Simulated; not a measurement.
Ideal-gas functions of CH$_{3}$NO$_{2}$Si (`O=C=N[SiH2]O`) at 500 K and 1 bar, from a frequency run at PBE0-D4/def2-TZVP.

Molar mass 89.13 g/mol, point group C1 (symmetry number 1), electronic degeneracy 1, moments of inertia 32.584, 273.768, 297.033 u Å². Harmonic wavenumbers (cm⁻¹, unscaled): 30, 58, 221, 320, 599, 636, 642, 654, 761, 845, 910, 940, 972, 1518, 2249, 2276, 2420, 3926.

Use S(trans) = R[1.5 ln M + 2.5 ln T − 1.1517]; rotational temperatures θ = 24.2544 K / I; S(rot) = R[ln(√π/σ · √(T³/θAθBθC)) + 1.5]; for each mode x = 1.438777 ν̃/T, S = R[x/(eˣ − 1) − ln(1 − e⁻ˣ)] and H = RT x/(eˣ − 1); 1 cm⁻¹ = 0.0119627 kJ/mol; R = 8.31446 J/(mol·K).

By hand: the entropy, in J/(mol·K).

Translation 175.6. Rotation: θ = 0.7444, 0.0886, 0.0817 K, giving 116.5. Vibration, mode by mode: 28.68, 23.21, 12.22, 9.29, 4.75, 4.36, 4.30, 4.18, 3.28, 2.71, 2.34, 2.19, 2.03, 0.57, 0.10, 0.09, 0.06, 0.00, in all 104.4. Electronic 0.0. Sum 396.5 J/(mol·K).

By hand: H − E and G − E in kJ/mol, counted from the electronic energy.

Zero-point energy ½ × 19977 × 0.0119627 = 119.5; thermal vibration 24.0; translation, rotation and pV give 4 RT = 16.6. H − E = 160.1 kJ/mol, and G − E = 160.1 − 500 × 396.5/1000 = -38.2 kJ/mol.

Vibration gives 26 % of the entropy, 51.9 J/(mol·K) of it from the modes under 150 cm⁻¹: soft modes count most, and the harmonic formula is weakest for them. The sum counts one conformer and one mirror image; others add a mixing term.

Wall times of runs on this molecule (8 atoms): PBE0-D4/def2-TZVP relaxation, 73 s; PBE0-D4/def2-TZVP vibrational analysis, 2.4 min. They ran on 2 threads of Intel Xeon Platinum 8259CL. The hosts were shared, so the times are rough. The program was a development build.
